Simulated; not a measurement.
Results of a calculation; reference values are marked as such.
The mean radii <r> (bohr) of the occupied orbitals of an atom or ion are listed with their occupations. Code: a radial shooting solver on a logarithmic mesh with Libxc functionals. Model: scalar-relativistic Kohn-Sham, LDA (Slater exchange, VWN5 correlation), spin-polarised, spherical densities, finite nucleus; Fermi nuclear charge, rms radius of each element as measured or else 0.836 A^(1/3) + 0.57 fm.

orbital  occ.      <r>
1s up       1  0.01481
1s down     1  0.01481
2s up       1  0.06225
2s down     1  0.06225
2p up       3  0.05719
2p down     3  0.05719
3s up       1   0.1605
3s down     1   0.1605
3p up       3   0.1635
3p down     3   0.1635
3d up       5   0.1483
3d down     5   0.1483
4s up       1   0.3495
4s down     1   0.3495
4p up       3   0.3738
4p down     3   0.3738
4d up       5   0.3888
4d down     5   0.3887
4f up       7   0.3900
4f down     7   0.3898
5s up       1   0.7165
5s down     1   0.7159
5p up       3   0.7857
5p down     3   0.7852
5d up       1   0.8765

Name the element and its charge. Open shells, if any, are filled with parallel spins first.

Answer. Z = 87, francium, charge +18: Fr18+ in [Xe] 4f14 5d1. The 1s radius gives Z: for a bare nucleus <r> = (2 gamma + 1)/(2Z) with gamma = sqrt(1 - (Z/c)^2), 0.01463 bohr for Z = 87, and screening makes it slightly larger (0.01481 here). The occupations add up to 69, and the charge is Z minus that.

Time and hardware: the calculation behind this took 0.29 s of wall time on one thread (processor not recorded).
